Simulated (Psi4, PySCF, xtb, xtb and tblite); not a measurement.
Relaxed torsion scan: SMILES c1ccc(-c2ccccn2)cc1 (C₁₁H₉N). Scanned: dihedral C3–C4–C5–N10; all other coordinates were relaxed at GFN2-xTB. Points at φ and −φ are mirror images.

Geometry of the scan point at 180° (Å):
```
21

C     -3.4511    -0.0521    -0.0911
C     -2.7913     0.8647    -0.8916
C     -1.4102     0.9322    -0.8876
C     -0.6604     0.0795    -0.0785
C      0.8098     0.1074    -0.0320
C      1.5865     0.9880    -0.7906
C      2.9644     0.9414    -0.6788
C      3.5419     0.0223     0.1825
C      2.6920    -0.8114     0.8941
N      1.3805    -0.7726     0.7931
C     -1.3389    -0.8406     0.7234
C     -2.7178    -0.9057     0.7173
H     -4.5301    -0.1003    -0.0978
H     -3.3567     1.5333    -1.5247
H     -0.9266     1.6580    -1.5232
H      1.1309     1.7008    -1.4587
H      3.5805     1.6153    -1.2575
H      4.6123    -0.0453     0.2980
H      3.0818    -1.5510     1.5828
H     -0.7560    -1.4989     1.3478
H     -3.2254    -1.6240     1.3446
```

Computed with: GFN2-xTB (xtb and tblite); PBE/def2-SVP // GFN2-xTB (Psi4); PBE-D3(BJ)/def2-SVP // GFN2-xTB (Psi4); GFN1-xTB // GFN2-xTB (xtb); RKS-B3LYP/6-31G* = restricted B3LYP/6-31G*, spherical d, density fitting // GFN2-xTB run with PySCF; RKS-LDA (SVWN5)/6-31G* = restricted LDA (SVWN5)/6-31G*, spherical d, density fitting // GFN2-xTB (PySCF 2.14.0); RHF/STO-3G = restricted Hartree-Fock/STO-3G // GFN2-xTB (PySCF 2.14.0); RKS-B3LYP/3-21G = PySCF with restricted B3LYP/3-21G, density fitting // GFN2-xTB.

Least-squares fit of E(φ) = a0 + Σ (a_n cos nφ + b_n sin nφ), n = 1 to 4, to the 12 scan points, in kcal/mol above the lowest point of each profile (levels whose profile four harmonics don't fit are not listed):

```json
[
 {"method": "GFN2-xTB", "a0": "0.99", "a1": "0.00", "b1": "0.00", "a2": "-1.30", "b2": "0.00", "a3": "0.00", "b3": "0.00", "a4": "0.55", "b4": "0.00", "rms of fit": "0.06"},
 {"method": "PBE/def2-SVP", "a0": "2.33", "a1": "0.02", "b1": "0.00", "a2": "-2.91", "b2": "0.00", "a3": "-0.01", "b3": "0.00", "a4": "0.58", "b4": "0.00", "rms of fit": "0.00"},
 {"method": "PBE-D3(BJ)/def2-SVP", "a0": "2.37", "a1": "0.01", "b1": "0.00", "a2": "-2.96", "b2": "0.00", "a3": "-0.01", "b3": "0.00", "a4": "0.60", "b4": "0.00", "rms of fit": "0.00"},
 {"method": "GFN1-xTB", "a0": "1.32", "a1": "0.01", "b1": "0.00", "a2": "-1.80", "b2": "0.00", "a3": "0.00", "b3": "0.00", "a4": "0.43", "b4": "0.00", "rms of fit": "0.06"},
 {"method": "RKS-B3LYP/6-31G*", "a0": "1.64", "a1": "0.01", "b1": "0.00", "a2": "-2.38", "b2": "0.00", "a3": "0.00", "b3": "0.00", "a4": "0.70", "b4": "0.00", "rms of fit": "0.05"},
 {"method": "RKS-LDA (SVWN5)/6-31G*", "a0": "2.91", "a1": "0.01", "b1": "0.00", "a2": "-3.63", "b2": "0.00", "a3": "-0.01", "b3": "0.00", "a4": "0.71", "b4": "0.00", "rms of fit": "0.02"},
 {"method": "RHF/STO-3G", "a0": "1.31", "a1": "0.01", "b1": "0.00", "a2": "-1.87", "b2": "0.00", "a3": "-0.02", "b3": "0.00", "a4": "0.60", "b4": "0.00", "rms of fit": "0.07"},
 {"method": "RKS-B3LYP/3-21G", "a0": "2.67", "a1": "0.02", "b1": "0.00", "a2": "-3.16", "b2": "0.00", "a3": "-0.02", "b3": "0.00", "a4": "0.47", "b4": "0.00", "rms of fit": "0.03"}
]
```
